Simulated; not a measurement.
Geometry (Å), basis cc-pVQZ:
```xyz
7

C     -0.39559     1.04640    -0.09293
C     -1.18815    -0.22778     0.08963
C      0.35181    -0.04602    -0.01413
O      1.41250    -0.69974    -0.00038
H     -0.51136     2.11496    -0.20352
H     -1.74776    -0.67517    -0.74820
H     -1.64931    -0.47743     1.05932
```

Output of a run of the program:

```
Functional definition: PBE
integrals: 1.11 GiB planned
1834 factors; integrals over basis functions are off by at most 1.0e-3 eV
mean field: 2.24 GiB planned
mean field evaluation 1: about -5195.5450 eV, gradient 4.9e1 eV
mean field evaluation 2: about -5195.5446 eV, gradient 4.9e1 eV
mean field evaluation 4: about -5199.8150 eV, gradient 2.7e1 eV
mean field evaluation 8: about -5201.2839 eV, gradient 1.7e-1 eV
mean field evaluation 16: about -5201.2840 eV, gradient 9.9e-6 eV
mean field -5201.28403476 eV, -191.1436627205 hartree, gradient 1.0e-6 eV, S^2 0.000000; 0 other end points of the search recorded, 0 dependent functions left out
4 core orbitals not correlated
reference -5174.12819012 eV, -190.1457038370 hartree; 11, 11 occupied and 295, 295 virtual orbitals, 1834 factors
Total energy: -5207.74386549 eV, -191.3810571212 hartree
```

Write an input that produces this run.

This is not unique; one that fits is 
Input:
```yaml
crystal:
  periodic: [false, false, false]
  atoms:
    - {symbol: C, position_ang: [-0.39558635, 1.04640118, -0.09293006]}
    - {symbol: C, position_ang: [-1.18815432, -0.22778082, 0.08963297]}
    - {symbol: C, position_ang: [0.35181269, -0.04602439, -0.01412671]}
    - {symbol: O, position_ang: [1.41250103, -0.69974199, -0.00038146]}
    - {symbol: H, position_ang: [-0.51136367, 2.11496173, -0.20352438]}
    - {symbol: H, position_ang: [-1.74776241, -0.67517187, -0.74820044]}
    - {symbol: H, position_ang: [-1.64931435, -0.47742971, 1.05931933]}
basis:
  gaussian:
    orbitals: cc-pVQZ
hamiltonian:
  xc: pbe
total_charge: -1
magnetization: {spin_polarized: false}
correlation: {method: rpa, electrons: outside_noble_gas}
```
